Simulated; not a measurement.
**Interaction energy ladder**

The pair of C₂H₂ (SMILES C#C, atoms 1–4) and SiH₄O (SMILES [SiH3]O, atoms 5–10), both closed shells, in one local arrangement (a lower one may exist), relaxed at PBE0-D4/def2-TZVP:

```tsv
atom	x (Å)	y (Å)	z (Å)
C1	0.9298	-0.0231	-2.1831
C2	-0.2547	-0.0395	-2.3589
H3	1.9833	-0.0090	-2.0288
H4	-1.3076	-0.0546	-2.5168
Si5	-0.1671	-0.0903	1.1305
O6	-0.4079	-0.1855	2.7615
H7	1.0899	0.6432	0.8187
H8	-0.0810	-1.4912	0.6647
H9	-1.2965	0.6144	0.4646
H10	-0.4883	0.6356	3.2474
```

Basis: def2-TZVPPD, with def2-QZVPPD for the basis limit; cores frozen in the correlated methods. B3LYP uses VWN-RPA correlation. Extrapolation: Hartree–Fock as exp(−7.88 √X), correlation as X^−2.97. Interaction energies count from these two fragments, frozen as in the pair, with the counterpoise correction; negative means bound.

Task: What is the interaction energy by CCSD(T) at an estimated basis limit (MP2 extrapolated from triple and quadruple zeta, plus CCSD(T) − MP2 in triple zeta)? (To be estimated.)

Result: The calculation gives: -1.75 kcal/mol. Hartree–Fock alone gives 0.80 kcal/mol at the basis limit, so without correlation the pair would not bind at this distance. It counts from the two fragments frozen as in the pair.

The same quantity by other methods in triple zeta, and each one's difference from that estimate:
```json
{"method": "PBE-D4", "E_int (kcal/mol)": "-2.13", "difference": "-0.38"}
{"method": "revPBE-D4", "E_int (kcal/mol)": "-1.84", "difference": "-0.09"}
{"method": "BLYP-D4", "E_int (kcal/mol)": "-1.65", "difference": "0.10"}
{"method": "r2SCAN-D4", "E_int (kcal/mol)": "-1.89", "difference": "-0.15"}
{"method": "B97M-V", "E_int (kcal/mol)": "-1.93", "difference": "-0.18"}
{"method": "PBE0-D4", "E_int (kcal/mol)": "-2.01", "difference": "-0.26"}
{"method": "B3LYP-D4", "E_int (kcal/mol)": "-1.77", "difference": "-0.02"}
{"method": "HSE06-D4", "E_int (kcal/mol)": "-1.98", "difference": "-0.24"}
{"method": "wB97X-V", "E_int (kcal/mol)": "-1.81", "difference": "-0.06"}
{"method": "wB97M-V", "E_int (kcal/mol)": "-1.95", "difference": "-0.20"}
{"method": "B2PLYP", "E_int (kcal/mol)": "-0.53", "difference": "1.22"}
{"method": "HF", "E_int (kcal/mol)": "0.82", "difference": "2.57"}
{"method": "MP2", "E_int (kcal/mol)": "-1.59", "difference": "0.16"}
{"method": "CCSD", "E_int (kcal/mol)": "-1.07", "difference": "0.68"}
{"method": "CCSD(T)", "E_int (kcal/mol)": "-1.40", "difference": "0.35"}
```
Differences are method less estimate.

Basis-set superposition shift (counterpoise-corrected less uncorrected): CCSD(T) 0.43; MP2 0.46; HF 0.06; PBE0-D4 0.07; wB97M-V 0.09 kcal/mol.

The T1 diagnostic stays at or below 0.014.

For scale, one of the runs: CCSD(T)/def2-TZVPPD, 264 basis functions, launched by `dft run in.yaml --threads 4 --pin off --events-out ev --progress --plain --max-ram 9574MiB`. Time: 110 s of wall clock on 4 CPU threads of an Arm Neoverse V2; the host was shared. Peak host memory: 6.4 GiB.
